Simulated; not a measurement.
All-electron atom: Rn4+ in [Xe] 4f14 5d8 6s2 6p2 7s2 (not the ground configuration). Calculated with a radial shooting solver on a logarithmic mesh with Libxc functionals: scalar-relativistic Kohn-Sham, AM05, spin-unpolarised, spherical densities, finite nucleus; Fermi nuclear charge, rms radius 5.6915 fm.

Radial electron density D(r) = 4 pi r^2 rho(r):

```
   r/bohr * D(r) (the largest magnitude, 165, reaches the edge; | marks zero)
 0.002013 |            *
 0.002728 |                 *
 0.003726 |                        *
 0.005091 |                               *
 0.006955 |                                     *
 0.009426 |                                        *
  0.01288 |                                      *
  0.01759 |                                   *
  0.02384 |                                     *
  0.03257 |                                              *
   0.0445 |                                                      *
  0.06031 |                                                 *
  0.08239 |                                          *
   0.1126 |                                                 *
   0.1538 |                                               *
   0.2084 |                               *
   0.2847 |                                 *
   0.3889 |                               *
   0.5271 |               *
   0.7201 |         *
   0.9838 |      *
    1.333 |  *
    1.822 |*
    2.488 |*
      3.4 *
    4.607 *
    6.294 *
    8.599 *
```

D(r) has 4 maxima, at r = 0.00973, 0.0467, 0.129, 0.326 bohr, and minima at 0.0192, 0.0824, 0.233 bohr, inside which lie 1.86, 10.91, 30.15 electrons.

Cost: the calculation behind this took 0.22 s of wall time on one thread of Arm Neoverse N1. The host was shared with other jobs.
